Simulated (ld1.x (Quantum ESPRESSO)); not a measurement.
# At (Z = 85): one change to a TM potential, before and after

* Element: At (Z = 85)
* Generator: ld1.x (Quantum ESPRESSO) 7.5
* Type: norm-conserving Troullier–Martins (Kleinman–Bylander form)
* Functional: revPBE
* Relativity: non-relativistic
* Frozen core: [Xe] 4f14
* Valence charge: 17
* Reference configuration: 5d10 6s1 6p6
* Partial waves: 6p (bound): rc 2.05 bohr; 5d (bound): rc 1.75 bohr; 6s (bound): rc 1.75 bohr
* Local potential: the s channel
* Core correction: none

Change: local potential the d channel.

Cutoffs: the cutoffs (Ry, on a coarse ladder) from which the occupation-weighted sum of valence levels, in a spherical-Bessel basis at the reference potential, stays within 10 and 1 mRy of its value at 400 Ry; they do not see the model core or the augmentation charge, which bear on the density cutoff. Errors are all-electron minus pseudo energies relative to the spin-unpolarised reference configuration.

Q: What does the change do?

A: The potential gets neither clearly harder nor softer (70 Ry and 110 Ry → 70 Ry and 110 Ry); a bound ghost appears in p, s, which as a rule spoils a file; of the 7 tests that both files solve, the error grows in 2 and shrinks in 2 by more than 15 % and 0.3 meV (median size 3.2 → 4.0 meV); the range in which the d phases agree widens (upper end -0.2 → 1.6). In the separable form a ghost depends on how the local part lies against the semilocal potential of the channel, so the choice of the local part can create or remove one.

```csv
quantity,base,changed
"cutoff, loose",70 Ry,70 Ry
"cutoff, tight",110 Ry,110 Ry
loose cutoff by channel (10 mRy a level),"p 10 Ry, d 55 Ry, s 25 Ry","s 21 Ry, p 10 Ry, d 50 Ry"
bound ghosts,none,"s, p"
"error for 5d10 6s2 6p5, meV [ΔE -8.26 eV]",-1.3,-2.0
"error for 5d10 6s2 6p4, meV [ΔE 2.25 eV]",-4.1,-4.0
"error for 5d10 6s2 6p3, meV [ΔE 20.79 eV]",-3.2,-7.8
"error for 5d10 6s2 6p4.5, meV [ΔE -3.96 eV]",-3.1,-2.8
"error for 5d10 6s1 6p5, meV [ΔE 10.98 eV]",+1.9,-0.8
"error for 5d9 6s2 6p6, meV [ΔE 31.59 eV]",-262,-251
"error for 5d10 6s2 6p1, meV [ΔE 84.41 eV]",+26,+6.9
s: phases at 2.26 bohr within 0.05 rad from the reference energy up to (Ry; the scan ends near 5),2.4,2.5
p: phases at 2.26 bohr within 0.05 rad from the reference energy up to (Ry; the scan ends near 5),to the end of the scan,to the end of the scan
d: phases at 2.26 bohr within 0.05 rad from the reference energy up to (Ry; the scan ends near 5),-0.2,1.6
```

 A true bound ghost makes a file unfit for plane-wave use even where its test errors are small: the radial tests pick states by their node count and pass the ghost by.

Cost: of two timed runs behind this, the shorter took 2.3 s of wall time and the longer 2.4 s, on one thread (processor not recorded).
